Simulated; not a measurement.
Hf3+, 69 electrons, occupied as [Xe] 4f14 5d1. Method: Dirac Kohn-Sham, BLYP, spin-unpolarised, spherical densities, finite nucleus; open shells fill j = l - 1/2 first; Fermi nuclear charge, rms radius 5.347 fm; computed with a radial shooting solver on a logarithmic mesh with Libxc functionals.

Unscreened Slater integrals over Kohn-Sham orbitals (hartree). Large and small components are both included. Empty in this configuration: 5d5/2.

\begin{tabular}{lr}
integral & value \\ \hline
F0(5d3/2,5d3/2) & 0.46865 \\
F2(5d3/2,5d3/2) & 0.24373 \\
F0(5d3/2,4f7/2) & 0.60214 \\
F2(5d3/2,4f7/2) & 0.14288 \\
G3(5d3/2,4f7/2) & 0.052524 \\
G5(5d3/2,4f7/2) & 0.039968 \\
F0(5d3/2,4f5/2) & 0.60321 \\
F2(5d3/2,4f5/2) & 0.14051 \\
G1(5d3/2,4f5/2) & 0.061839 \\
G3(5d3/2,4f5/2) & 0.050629 \\
F0(5d3/2,5p3/2) & 0.53955 \\
F2(5d3/2,5p3/2) & 0.26313 \\
G1(5d3/2,5p3/2) & 0.31510 \\
G3(5d3/2,5p3/2) & 0.19354 \\
F0(5d3/2,5d5/2) & 0.46285 \\
F2(5d3/2,5d5/2) & 0.24072 \\
G2(5d3/2,5d5/2) & 0.24055 \\
G4(5d3/2,5d5/2) & 0.15831 \\
F0(4f7/2,4f7/2) & 1.3698 \\
F2(4f7/2,4f7/2) & 0.64855 \\
F4(4f7/2,4f7/2) & 0.40642 \\
F6(4f7/2,4f7/2) & 0.29225 \\
F0(4f7/2,4f5/2) & 1.3814 \\
F2(4f7/2,4f5/2) & 0.65453 \\
F4(4f7/2,4f5/2) & 0.41027 \\
G2(4f7/2,4f5/2) & 0.65232 \\
G4(4f7/2,4f5/2) & 0.40895 \\
G6(4f7/2,4f5/2) & 0.29412 \\
F0(4f7/2,5p3/2) & 0.80827 \\
F2(4f7/2,5p3/2) & 0.26077 \\
G2(4f7/2,5p3/2) & 0.12490 \\
G4(4f7/2,5p3/2) & 0.098048 \\
F0(4f7/2,5d5/2) & 0.58855 \\
F2(4f7/2,5d5/2) & 0.13591 \\
F4(4f7/2,5d5/2) & 0.064468 \\
G1(4f7/2,5d5/2) & 0.059751 \\
G3(4f7/2,5d5/2) & 0.048906 \\
G5(4f7/2,5d5/2) & 0.037322 \\
F0(4f5/2,4f5/2) & 1.3933 \\
F2(4f5/2,4f5/2) & 0.66076 \\
F4(4f5/2,4f5/2) & 0.41430 \\
F0(4f5/2,5p3/2) & 0.81069 \\
F2(4f5/2,5p3/2) & 0.25790 \\
G2(4f5/2,5p3/2) & 0.12082 \\
G4(4f5/2,5p3/2) & 0.095339 \\
F0(4f5/2,5d5/2) & 0.58956 \\
F2(4f5/2,5d5/2) & 0.13361 \\
F4(4f5/2,5d5/2) & 0.062867 \\
G1(4f5/2,5d5/2) & 0.056838 \\
G3(4f5/2,5d5/2) & 0.047034 \\
G5(4f5/2,5d5/2) & 0.036007 \\
F0(5p3/2,5p3/2) & 0.66395 \\
F2(5p3/2,5p3/2) & 0.35761 \\
F0(5p3/2,5d5/2) & 0.53015 \\
F2(5p3/2,5d5/2) & 0.25513 \\
G1(5p3/2,5d5/2) & 0.30066 \\
G3(5p3/2,5d5/2) & 0.18476 \\
F0(5d5/2,5d5/2) & 0.45729 \\
F2(5d5/2,5d5/2) & 0.23808 \\
F4(5d5/2,5d5/2) & 0.15669 \\
\end{tabular}

Timing: the calculation behind this took 0.23 s (wall time) on one thread (processor not recorded).
